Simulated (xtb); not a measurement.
xtb input (GFN1-xTB):

```bash
xtb mol.xyz --gfn 1 --opt tight --chrg 0 --uhf 0
```
mol.xyz:
```
21

C      0.22312610     1.67883596     0.28187354
C     -1.01109993     0.93833709     0.80789010
C     -1.60903734    -0.04740754    -0.20369174
C     -0.98750735    -1.45149623    -0.22771263
C      0.53506506    -1.53117991    -0.04395913
C      1.35613795    -0.43117996    -0.72832663
C      1.49191391     0.84203046     0.11360328
H      0.45186950     2.51362687     0.95111852
H     -0.03904568     2.12769217    -0.68305059
H     -0.77422152     0.42540313     1.74636804
H     -1.76939934     1.68562010     1.05624400
H     -2.68009059    -0.15879066    -0.01594714
H     -1.53057047     0.40295646    -1.19799737
H     -1.45320632    -2.06212155     0.55151437
H     -1.25838172    -1.92352962    -1.17678854
H      0.77471422    -1.51395831     1.02370194
H      0.86460934    -2.50971018    -0.40269077
H      0.93214861    -0.19327262    -1.70995111
H      2.36173796    -0.81496605    -0.91965465
H      1.86304460     0.55332845     1.10365261
H      2.26520097     1.48008270    -0.32458013
```

Output:

```
           -------------------------------------------------
          |                Calculation Setup                |
           -------------------------------------------------

           -------------------------------------------------
          |                 G F N 1 - x T B                 |
           -------------------------------------------------

        Reference                      10.1021/acs.jctc.7b00118
      * Hamiltonian:
        H0-scaling (s, p, d)           1.850000    2.250000    2.000000
        zeta-weighting                 0.000000
      * Dispersion:
        s8                             2.400000
        a1                             0.630000
        a2                             5.000000
        s9                             0.000000
      * Repulsion:
        kExp                           1.500000
        rExp                           1.000000
      * Coulomb:
        alpha                          2.000000
        third order                    atomic
        anisotropic                    false
      * Halogen bond correction:
        rad-scale                      1.300000
        damping                        0.440000

          ...................................................
          :                      SETUP                      :
          :.................................................:
          :  # basis functions                  56          :
          :  # atomic orbitals                  56          :
          :  # shells                           42          :
          :  # electrons                        42          :
          :  # halogen bonds                     0          :
          :  max. iterations                   250          :
          :  Hamiltonian                  GFN1-xTB          :
          :  restarted?                      false          :
          :  GBSA solvation                  false          :
          :  PC potential                    false          :
          :  electronic temp.          300.0000000     K    :
          :  accuracy                    1.0000000          :
          :  -> integral cutoff          0.2500000E+02      :
          :  -> integral neglect         0.1000000E-07      :
          :  -> SCF convergence          0.1000000E-05 Eh   :
          :  -> wf. convergence          0.2000000E-04 e    :
          :  Broyden damping             0.4000000          :
          :  net charge                          0          :
          :  unpaired electrons                  0          :
          ...................................................

 iter      E             dE          RMSdq      gap      omega  full diag
   1    -22.6359703 -0.226360E+02  0.802E+00    8.38       0.0  T
   2    -22.6771308 -0.411605E-01  0.492E+00    8.81       1.0  T
   3    -22.6773164 -0.185644E-03  0.458E-01    9.02       1.0  T
   4    -22.6790230 -0.170659E-02  0.220E-02    8.94       1.0  T
   5    -22.6790290 -0.602006E-05  0.633E-03    8.94       3.4  T
   6    -22.6790294 -0.366333E-06  0.503E-04    8.94      43.4  T
   7    -22.6790294 -0.282724E-08  0.406E-05    8.94     537.0  T
[...]
     8H     0.02388  0.07835   0.976  0.000  0.000
     9H     0.02243  0.07795   0.978  0.000  0.000
    10H     0.02538  0.08165   0.975  0.000  0.000
    11H     0.02374  0.07829   0.976  0.000  0.000
    12H     0.02384  0.07834   0.976  0.000  0.000
    13H     0.02343  0.07950   0.977  0.000  0.000
    14H     0.02278  0.07748   0.977  0.000  0.000
    15H     0.02278  0.07748   0.977  0.000  0.000
    16H     0.02343  0.07950   0.977  0.000  0.000
    17H     0.02384  0.07834   0.976  0.000  0.000
    18H     0.02538  0.08165   0.975  0.000  0.000
    19H     0.02374  0.07829   0.976  0.000  0.000
    20H     0.02243  0.07795   0.978  0.000  0.000
    21H     0.02388  0.07835   0.976  0.000  0.000

Wiberg/Mayer (AO) data.
largest (>0.10) Wiberg bond orders for each atom

 ---------------------------------------------------------------------------
     #   Z sym  total        # sym  WBO       # sym  WBO       # sym  WBO
 ---------------------------------------------------------------------------
     1   6 C    3.997 --     2 C    1.006     7 C    1.006     9 H    0.978
                             8 H    0.978
     2   6 C    3.998 --     1 C    1.006     3 C    1.004    10 H    0.979
                            11 H    0.979
     3   6 C    3.997 --     2 C    1.004     4 C    1.004    12 H    0.979
                            13 H    0.978
     4   6 C    3.997 --     3 C    1.004     5 C    1.004    14 H    0.980
                            15 H    0.980
     5   6 C    3.997 --     6 C    1.004     4 C    1.004    17 H    0.979
                            16 H    0.978
     6   6 C    3.998 --     7 C    1.006     5 C    1.004    18 H    0.979
                            19 H    0.979
     7   6 C    3.997 --     6 C    1.006     1 C    1.006    20 H    0.978
                            21 H    0.978
     8   1 H    1.007 --     1 C    0.978
     9   1 H    1.006 --     1 C    0.978
    10   1 H    1.002 --     2 C    0.979
    11   1 H    1.008 --     2 C    0.979
    12   1 H    1.008 --     3 C    0.979
    13   1 H    1.007 --     3 C    0.978
    14   1 H    1.007 --     4 C    0.980
    15   1 H    1.007 --     4 C    0.980
    16   1 H    1.007 --     5 C    0.978
    17   1 H    1.008 --     5 C    0.979
    18   1 H    1.002 --     6 C    0.979
    19   1 H    1.008 --     6 C    0.979
    20   1 H    1.006 --     7 C    0.978
    21   1 H    1.007 --     7 C    0.978
 ---------------------------------------------------------------------------

Topologies differ in total number of bonds
Writing topology from bond orders to xtbtopo.mol

 dipole moment from electron density (au)
     X       Y       Z
   0.0030   0.0044   0.0007  total (Debye):    0.014

           -------------------------------------------------
          |                Geometry Summary                 |
           -------------------------------------------------

      molecular mass/u    :       98.1863218
   center of mass at/Å    :        0.0003896       0.0005727       0.0000898
  moments of inertia/u·Å² :        0.1579417E+03   0.1769485E+03   0.2893425E+03
rotational constants/cm⁻¹ :        0.1067333E+00   0.9526856E-01   0.5826186E-01

 * 21 selected distances

     #   Z          #   Z                                           value/Å
     1   6 C        2   6 C                                       1.5329634
     2   6 C        3   6 C                                       1.5347921
     3   6 C        4   6 C                                       1.5348431
     4   6 C        5   6 C                                       1.5348431 (max)
     5   6 C        6   6 C                                       1.5347921
     1   6 C        7   6 C                                       1.5309307
     6   6 C        7   6 C                                       1.5329634
     1   6 C        8   1 H                                       1.0953985
     1   6 C        9   1 H                                       1.0958561
     2   6 C       10   1 H                                       1.0946923
     2   6 C       11   1 H                                       1.0952278
     3   6 C       12   1 H                                       1.0951198
     3   6 C       13   1 H                                       1.0953973
     4   6 C       14   1 H                                       1.0952801
     4   6 C       15   1 H                                       1.0952801
Note: The following floating-point exceptions are signalling: IEEE_DENORMAL
normal termination of xtb
     5   6 C       16   1 H                                       1.0953973
     5   6 C       17   1 H                                       1.0951198
     6   6 C       18   1 H                                       1.0946923 (min)
     6   6 C       19   1 H                                       1.0952278
     7   6 C       20   1 H                                       1.0958561
     7   6 C       21   1 H                                       1.0953985

 * 2 distinct bonds (by element types)

   Z      Z             #   av. dist./Å        max./Å        min./Å
   1 H    6 C          14     1.0952817     1.0958561     1.0946923
   6 C    6 C           7     1.5337326     1.5348431     1.5309307

optimized geometry written to: xtbopt.xyz

           -------------------------------------------------
          | TOTAL ENERGY              -22.379598395223 Eh   |
          | GRADIENT NORM               0.000096242157 Eh/α |
          | HOMO-LUMO GAP               8.882184795722 eV   |
           -------------------------------------------------

------------------------------------------------------------------------
------------------------------------------------------------------------
 total:
 SCF:
 ANC optimizer:
```
